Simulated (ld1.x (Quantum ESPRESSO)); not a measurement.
Building the PAW potential for Pb (LDA (PZ), scalar-relativistic).

Input for ld1.x (Quantum ESPRESSO) 7.5:

```
&input
   title='Pb', zed=82., rel=1, dft='PZ', iswitch=3,
   config='[Xe] 4f14 5d10 6s2 6p1.75',
   nld=2, rlderiv=3.10, eminld=-3.0, emaxld=5.0, deld=0.02
 /
 &inputp
   pseudotype=3, lpaw=.true., tm=.true., lloc=-1, rcloc=2.80,
   nlcc=.true., new_core_ps=.true., rcore=1.05,
   which_augfun='PSQ', rmatch_augfun=1.85,
   file_pseudopw='Pb.UPF', file_wfcaegen='ae.wfc', file_wfcncgen='nc.wfc', file_beta='beta', file_chi='chi', file_wfcusgen='us.wfc'
 /
4
6S  1  0   2.00   0.00  1.60  2.10  0.0
6S  1  0   0.00   0.40  1.60  2.10  0.0
6P  2  1   1.75   0.00  2.15  2.85  0.0
6P  2  1   0.00   0.05  2.15  2.85  0.0
 &test
   configts(1)='6s2 6p1.75'
 /
```

Command:

```bash
ld1.x < Pb.in > Pb.out
```

The program printed (shortened: banner, matrices, multipoles, cross overlaps and the repeated all-electron block are left out):

```
Program LD1 v.7.5
     --------------------------- All-electron run ----------------------------

     Pb
     scalar relativistic calculation

     atomic number is 82.00
     dft =PZ   lsd =0 sic =0 latt =0  beta=0.20 tr2=1.0E-14
     Exchange-correlation= PZ
                           (   1   1   0   0   0   0   0)
     mesh =1281 r(mesh) =  98.81810 a.u. xmin = -7.00 dx = 0.01250
     1 Ry =  13.60569312 eV, c = 137.03599908

     n l     nl                  e(Ry)          e(Ha)          e(eV)
     1 0     1S 1( 2.00)     -6473.1072     -3236.5536    -88071.1106
     2 0     2S 1( 2.00)     -1157.9879      -578.9940    -15755.2284
     2 1     2P 1( 6.00)      -993.5320      -496.7660    -13517.6910
     3 0     3S 1( 2.00)      -278.0506      -139.0253     -3783.0709
     3 1     3P 1( 6.00)      -230.9114      -115.4557     -3141.7090
     4 0     4S 1( 2.00)       -62.9968       -31.4984      -857.1149
     4 1     4P 1( 6.00)       -47.5472       -23.7736      -646.9129
     3 2     3D 1(10.00)      -182.7948       -91.3974     -2487.0498
     5 0     5S 1( 2.00)       -10.7461        -5.3730      -146.2080
     5 1     5P 1( 6.00)        -6.4490        -3.2245       -87.7427
     4 2     4D 1(10.00)       -29.6739       -14.8369      -403.7336
     4 3     4F 1(14.00)        -9.9256        -4.9628      -135.0445
     5 2     5D 1(10.00)        -1.6954        -0.8477       -23.0673
     6 0     6S 1( 2.00)        -1.0301        -0.5150       -14.0147
     6 1     6P 1( 1.75)        -0.3828        -0.1914        -5.2079

     final scf error:  6.7E-15 reached in  23 iterations

     Etot =  -41741.318438 Ry,  -20870.659219 Ha, -567919.569212 eV

     Ekin =   47183.606586 Ry,   23591.803293 Ha,  641965.671645 eV
     Encl = -104242.038121 Ry,  -52121.019060 Ha,-1418285.181186 eV
     Eh   =   16067.477151 Ry,    8033.738575 Ha,  218609.163373 eV
     Exc  =    -750.364054 Ry,    -375.182027 Ha,  -10209.223044 eV

     normalization and overlap integrals

     s(1S/1S) =  1.000000  <r> =   0.0161  <r2> =    0.0004  r(max) =   0.0099
     s(2S/2S) =  1.000000  <r> =   0.0676  <r2> =    0.0054  r(max) =   0.0575
     s(2P/2P) =  1.000000  <r> =   0.0615  <r2> =    0.0046  r(max) =   0.0476
     s(3S/3S) =  1.000000  <r> =   0.1746  <r2> =    0.0349  r(max) =   0.1622
     s(3P/3P) =  1.000000  <r> =   0.1766  <r2> =    0.0362  r(max) =   0.1622
     s(4S/4S) =  1.000000  <r> =   0.3845  <r2> =    0.1668  r(max) =   0.3609
     s(4P/4P) =  1.000000  <r> =   0.4103  <r2> =    0.1912  r(max) =   0.3842
     s(3D/3D) =  1.000000  <r> =   0.1600  <r2> =    0.0299  r(max) =   0.1311
     s(5S/5S) =  1.000000  <r> =   0.8524  <r2> =    0.8144  r(max) =   0.7833
     s(5P/5P) =  1.000000  <r> =   0.9763  <r2> =    1.0758  r(max) =   0.8766
     s(4D/4D) =  1.000000  <r> =   0.4312  <r2> =    0.2146  r(max) =   0.3890
     s(4F/4F) =  1.000000  <r> =   0.4539  <r2> =    0.2468  r(max) =   0.3476
     s(5D/5D) =  1.000000  <r> =   1.3058  <r2> =    1.9888  r(max) =   1.0707
     s(6S/6S) =  1.000000  <r> =   2.2898  <r2> =    5.9486  r(max) =   1.9509
     s(6P/6P) =  1.000000  <r> =   3.2335  <r2> =   12.0960  r(max) =   2.6007

     ------------------------ End of All-electron run ------------------------

     --------------------- Generating PAW atomic setup --------------------

      Generating local potential from pseudized AE potential:
      Matching radius rcloc =   2.8000

      Local pseudo, rcloc= 2.768 Estimated cut-off energy=     3.19 Ry

      Computing core charge for nlcc:

       r > 1.06 : true rho core
      Core charge pseudized with two Bessel functions
      Integrated core pseudo-charge :  27.66
      Wfc-us  6S rcutus= 2.103  Estimated cut-off energy=    10.36 Ry
      Wfc-us  6S rcutus= 2.103  Estimated cut-off energy=    12.92 Ry
      Wfc-us  6P rcutus= 2.839  Estimated cut-off energy=     9.44 Ry
      Wfc-us  6P rcutus= 2.839  Estimated cut-off energy=    10.33 Ry

     Required augmentation: PSQ   radius:    1.850000

     Q pseudized with Bessel functions
     Expected ecutrho=      73.5258 due to l1=  1   l2=  1

     Estimated PAW energy = -754.329179 Ryd

     ------------------- End of pseudopotential generation -------------------

     Computing logarithmic derivative in   3.11756
     Computing logarithmic derivative in   3.11756
     Computing the partial wave expansion
     R is outside the sphere for l=    0 j= 0.00
     R is outside the sphere for l=    0 j= 0.00
     R is outside the sphere for l=    1 j= 0.00
     R is outside the sphere for l=    1 j= 0.00

     ---------------------- Testing the pseudopotential ----------------------

     Pb
     scalar relativistic calculation

     atomic number is 82.00   valence charge is  4.00
     dft = SLA  PZ   NOGX NOGC   lsd =0 sic =0 latt =0  beta=0.20 tr2=1.0E-14
     mesh =1281 r(mesh) =  98.81810 xmin = -7.00 dx = 0.01250

     n l     nl             e AE (Ry)        e PS (Ry)    De AE-PS (Ry)
     1 0     6S   1( 2.00)       -1.03006       -1.03006        0.00000
     2 1     6P   1( 1.75)       -0.38278       -0.38278        0.00000

     eps = 9.9E-17  iter =  3

     Etot =  -41741.318438 Ry,  -20870.659219 Ha, -567919.569212 eV
     Etotps =  -754.329181 Ry,    -377.164590 Ha,  -10263.171348 eV

     Ekin =      22.659953 Ry,      11.329977 Ha,     308.304373 eV
     Encl =     -31.306576 Ry,     -15.653288 Ha,    -425.947660 eV
     Ehrt =       4.681494 Ry,       2.340747 Ha,      63.694970 eV
     Ecxc =    -750.364053 Ry,    -375.182026 Ha,  -10209.223031 eV
     (Ecc =     -59.178710 Ry,     -29.589355 Ha,    -805.167369 eV)

     ---------------------- End of pseudopotential test ----------------------
```

Generation and configuration tests took about 1.9 s on one core of a shared server CPU.

Transferability test of the new file with ld1.x, input:

```
&input
   title='Pb', zed=82., rel=1, dft='PZ', iswitch=2,
   config='[Xe] 4f14 5d10 6s2 6p1.75'
 /
 &test
   file_pseudo='Pb.UPF', nconf=10,
   configts(1)='6s2 6p1.75',
   configts(2)='6s2 6p2',
   configts(3)='6s2 6p1',
   configts(4)='6s2 6p0',
   configts(5)='6s2 6p2.3',
   configts(6)='6s1 6p0',
   configts(7)='6s1 6p3',
   configts(8)='6s0 6p4',
   configts(9)='6s2 6p1.75', lsdts(9)=1,
   configts(10)='6s2 6p2', lsdts(10)=1
 /
```

```bash
ld1.x < Pb.test.in > Pb.test.out
```

Pseudopotential blocks of its output, shortened (energy terms left out):

```
     ---------------------- Testing the pseudopotential ----------------------

     n l     nl             e AE (Ry)        e PS (Ry)    De AE-PS (Ry)
     1 0     6S   1( 2.00)       -1.03006       -1.03006        0.00000
     2 1     6P   1( 1.75)       -0.38278       -0.38278        0.00000

     eps = 9.9E-17  iter =  3

     Etot =  -41741.318438 Ry,  -20870.659219 Ha, -567919.569212 eV
     Etotps =  -754.329181 Ry,    -377.164590 Ha,  -10263.171348 eV

     ---------------------- End of pseudopotential test ----------------------

          ---------------------- Testing the pseudopotential ----------------------

     n l     nl             e AE (Ry)        e PS (Ry)    De AE-PS (Ry)
     1 0     6S   1( 2.00)       -0.90579       -0.90497       -0.00082
     2 1     6P   1( 2.00)       -0.27270       -0.27242       -0.00028

     eps = 8.0E-15  iter =  8

     Etot =  -41741.400205 Ry,  -20870.700103 Ha, -567920.681719 eV
     Etotps =  -754.410941 Ry,    -377.205470 Ha,  -10264.283747 eV
     dEtot_ae =      -0.081768 Ry
     dEtot_ps =      -0.081760 Ry,   Delta E=      -0.000008 Ry

     ---------------------- End of pseudopotential test ----------------------

          ---------------------- Testing the pseudopotential ----------------------

     n l     nl             e AE (Ry)        e PS (Ry)    De AE-PS (Ry)
     1 0     6S   1( 2.00)       -1.43999       -1.44510        0.00511  !
     2 1     6P   1( 1.00)       -0.74626       -0.74890        0.00264

     eps = 1.0E-15  iter =  9

     Etot =  -41740.898017 Ry,  -20870.449008 Ha, -567913.849094 eV
     Etotps =  -753.907773 Ry,    -376.953887 Ha,  -10257.437804 eV
     dEtot_ae =       0.420421 Ry
     dEtot_ps =       0.421408 Ry,   Delta E=      -0.000987 Ry

     ---------------------- End of pseudopotential test ----------------------

          ---------------------- Testing the pseudopotential ----------------------

     n l     nl             e AE (Ry)        e PS (Ry)    De AE-PS (Ry)
     1 0     6S   1( 2.00)       -2.04893       -2.06923        0.02030  !
     2 1     6P   1( 0.00)       -1.28584       -1.29887        0.01303  !

     eps = 2.7E-17  iter =  7

     Etot =  -41739.886521 Ry,  -20869.943261 Ha, -567900.086994 eV
     Etotps =  -752.888814 Ry,    -376.444407 Ha,  -10243.574161 eV
     dEtot_ae =       1.431917 Ry
     dEtot_ps =       1.440367 Ry,   Delta E=      -0.008450 Ry

     ---------------------- End of pseudopotential test ----------------------

          ---------------------- Testing the pseudopotential ----------------------

     n l     nl             e AE (Ry)        e PS (Ry)    De AE-PS (Ry)
     1 0     6S   1( 2.00)       -0.76745       -0.76611       -0.00134
     2 1     6P   1( 2.30)       -0.15011       -0.14975       -0.00035

     eps = 1.0E-15  iter = 12

     Etot =  -41741.463313 Ry,  -20870.731656 Ha, -567921.540341 eV
     Etotps =  -754.473974 Ry,    -377.236987 Ha,  -10265.141361 eV
     dEtot_ae =      -0.144875 Ry
     dEtot_ps =      -0.144793 Ry,   Delta E=      -0.000082 Ry

     ---------------------- End of pseudopotential test ----------------------

          ---------------------- Testing the pseudopotential ----------------------

     n l     nl             e AE (Ry)        e PS (Ry)    De AE-PS (Ry)
     1 0     6S   1( 1.00)       -2.79170       -2.85090        0.05920  !
     2 1     6P   1( 0.00)       -1.94238       -1.98508        0.04271  !

     eps = 4.6E-15  iter =  5

     Etot =  -41737.470051 Ry,  -20868.735026 Ha, -567867.209247 eV
     Etotps =  -750.433015 Ry,    -375.216508 Ha,  -10210.161316 eV
     dEtot_ae =       3.848386 Ry
     dEtot_ps =       3.896166 Ry,   Delta E=      -0.047779 Ry

     ---------------------- End of pseudopotential test ----------------------

          ---------------------- Testing the pseudopotential ----------------------

     n l     nl             e AE (Ry)        e PS (Ry)    De AE-PS (Ry)
     1 0     6S   1( 1.00)       -0.98777       -0.99347        0.00570  !
     2 1     6P   1( 3.00)       -0.32444       -0.32608        0.00164

     eps = 8.2E-16  iter =  7

     Etot =  -41740.751868 Ry,  -20870.375934 Ha, -567911.860637 eV
     Etotps =  -753.760680 Ry,    -376.880340 Ha,  -10255.436499 eV
     dEtot_ae =       0.566570 Ry
     dEtot_ps =       0.568501 Ry,   Delta E=      -0.001931 Ry

     ---------------------- End of pseudopotential test ----------------------
```

The test run then stopped with an error in new_paw_hamiltonian: “negative rho”.
